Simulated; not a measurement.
Computed order of ionisation of protactinium. At each step one electron was removed from each of the four highest sub-shells of the ion before, moves of one valence electron (up to charge 6) and the configuration listed by NIST were tried, and the lowest configuration was kept. Level of theory: scalar-relativistic Kohn-Sham, LDA (Slater exchange, Perdew-Wang correlation), spin-polarised, spherical densities, finite nucleus; Fermi nuclear charge, rms radius of each element as measured or else 0.836 A^(1/3) + 0.57 fm (a radial shooting solver on a logarithmic mesh with Libxc functionals). Open shells are filled with parallel spins first.

species  lowest configuration found                 NIST configuration  margin to the next tried (eV)  IE (eV)  NIST IE (eV)       kind
Pa                 [Rn] 5f2 6d1 7s2                               same                          0.615    5.797           5.9  semi-emp.
Pa+                    [Rn] 5f2 7s2                               same                          0.491   12.482          11.9  semi-emp.
Pa2+                   [Rn] 5f2 7s1  [Rn] 5f2 6d1 lies 0.494 eV higher                          0.017   18.916          18.6  semi-emp.
Pa3+                       [Rn] 5f2                               same                          3.521   31.668          30.9  semi-emp.
Pa4+                       [Rn] 5f1                               same                          7.007   45.877          44.3     theory
Pa5+                           [Rn]                               same                         16.669   76.406            72     theory
Pa6+                       [Hg] 6p5                               same                         26.832   89.006            85     theory
Pa7+                       [Hg] 6p4                               same                         27.708   101.79            99     theory
Pa8+                       [Hg] 6p3                               same                         28.653   117.90           111     theory
Pa9+                       [Hg] 6p2                               same                         26.371   131.63           137     theory
Pa10+                      [Hg] 6p1                               same                         28.039   145.43           153     theory
Pa11+                          [Hg]                               same                         29.967   191.44           187     theory
Pa12+            [Xe] 4f14 5d10 6s1                               same                         65.197   208.84           203     theory
Pa13+                [Xe] 4f14 5d10                               same                         67.042   296.05           292     theory

Reference values: NIST Atomic Spectra Database (exp. = measured, semi-emp. = semi-empirical, theory = theoretical value adopted there). Open shells are spherical and high-spin; term and fine-structure splittings are not resolved. Spin-orbit splitting is averaged out at the scalar-relativistic level.

Beside tabulated values, note that scalar-relativistic runs lack spin-orbit coupling.

Cost: 15 timed runs behind this needed 0.35 to 5.5 s of wall time each (median 0.38 s), on one thread (processor not recorded).
